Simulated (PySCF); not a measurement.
Computed with PySCF with ωB97X-D3(BJ)/def2-TZVP // B3LYP-D3(BJ)/def2-TZVP. All species are isolated molecules in the gas phase. One relaxed conformer stands for a flexible species; it need not be the lowest. Delta-SCF ions had no search for a lower state. 

Reference species (SMILES): `BB(C)C` (neutral, multiplicity 1).

The HOMO–LUMO gap is 10.88 eV. The vertical ionisation energy (Delta-SCF) comes out as 10.09 eV.

Changed species: `C(C)(B)B`.

Task: Predict the effect on the HOMO–LUMO gap and vertical ionisation energy (Delta-SCF).

Result: the HOMO–LUMO gap increases by 0.57 eV, to 11.45 eV; the vertical ionisation energy (Delta-SCF) rises by 0.95 eV, to 11.04 eV.
